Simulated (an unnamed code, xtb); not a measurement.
## C2H9PSi2: 6 structures ranked

6 gas-phase structures of C2H9PSi2, from a drawn sample of its isomers (lower ones may exist). Each was relaxed with GFN2-xTB; where two conformers were screened, the lower at r2SCAN-D4/def2-SVP is listed:

A. `C=C([SiH3])[SiH2]P`, a singlet
B. `[SiH3]/C=C\[SiH2]P`, a singlet
C. `C=C[SiH2][SiH2]P`, a singlet
D. `P[SiH]1C[SiH2]C1`, a singlet
E. `[SiH3]/C=C/[SiH2]P`, a singlet
F. `C=C[SiH2]P[SiH3]`, a singlet

Question: Make a reasoned guess at their ranking by r2SCAN-D4/def2-SVP single-point energy.

Answer: Calculated order at r2SCAN-D4/def2-SVP: D (0.0), F (75.9), C (100.4), A (100.9), E (106.5), B (114.9) kJ/mol. Less than 1 kcal/mol parts C and A, so the order within that pair means little.

Energies above the lowest of each column, in kJ/mol; the last columns are at B3LYP-D3(BJ)/def2-SVP geometries and were run for some of them only (a dash: not run or not comparable):

```csv
structure,GFN2-xTB,HF/STO-3G,r2SCAN-D4/def2-SVP,B3LYP-D3(BJ)/def2-SVP,CCSD(T)/def2-SVP + ΔMP2/def2-TZVPP
D,20.6,0.0,0.0,0.0,0.0
F,0.0,145.6,75.9,61.7,73.2
C,60.3,150.1,100.4,83.1,98.5
A,33.4,159.1,100.9,–,–
E,31.1,151.1,106.5,–,–
B,34.2,163.5,114.9,–,–
```

CCSD(T)/def2-SVP + ΔMP2/def2-TZVPP puts D lowest of those it was run on; GFN2-xTB picks F. Some further structures that were screened fall inside this span and aren't listed. Flexible structures stand in one conformer each, not always the lowest. C keeps a small imaginary mode. Frequencies (GFN2-xTB) were run for C, D, F alone. The ΔMP2 step shifts differences by up to 19.5 kJ/mol, which makes them less sure. ΔMP2 is the change of the MP2 energy from the smaller to the larger basis.

Over these structures GFN2-xTB departs from r2SCAN-D4/def2-SVP by 28.9 kJ/mol on average once a common shift is removed. The r2SCAN-D4/def2-SVP energy: about 4.4 s on a shared host (unnamed code).

Hardware used for the timed runs behind this: 2 threads of Arm Neoverse N1. The machines were shared with other jobs.
